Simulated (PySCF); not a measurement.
How methods differ on the ionisation energy of Hs¹⁰¹⁺

Hs¹⁰¹⁺ [He] 2s2 2p3 (4S) → Hs¹⁰²⁺ [He] 2s2 2p2 (3P), as a difference of total energies. Computed with PySCF 2.14 in an uncontracted even-tempered set (17 s from 110 bohr⁻², ratio 2.2; 10 p from 140 bohr⁻², ratio 2.2; 5 d from 500 bohr⁻², ratio 2.4; 5 f from 740 bohr⁻², ratio 2.4; 4 g from 1100 bohr⁻², ratio 2.4), with the non-relativistic Hamiltonian (point nucleus). Correlated levels: nothing frozen; virtual orbitals above 40 to 60 times the deepest correlated orbital energy dropped. The calculations carry no spin-orbit coupling.

```csv
method,ionisation energy (eV)
UHF,36517.9
LDA,36503.7
PBE,36507.6
PBE0,36510.5
r2SCAN,36517.2
PBEsol,36504.9
TPSS,36507.0
MP2 (all electrons),36514.4
SCS-MP2 (all electrons),36513.2
```

**Question.** How much does correlation contribute at MP2 (all electrons)?

**Answer.** 36514.4 − (36517.9) = -3.5 eV, measured against UHF.

Spin-orbit coupling is strong in these open shells (close to jj coupling). The scalar numbers leave it out and a first-order estimate fails, so it can dominate the gap to the real levels.

All relativistic terms are absent from these numbers, so their closeness to the reference says little about the methods.

For comparison: 37500 ± 500 eV (theoretical estimate listed by NIST; NIST Atomic Spectra Database, ionization energies).
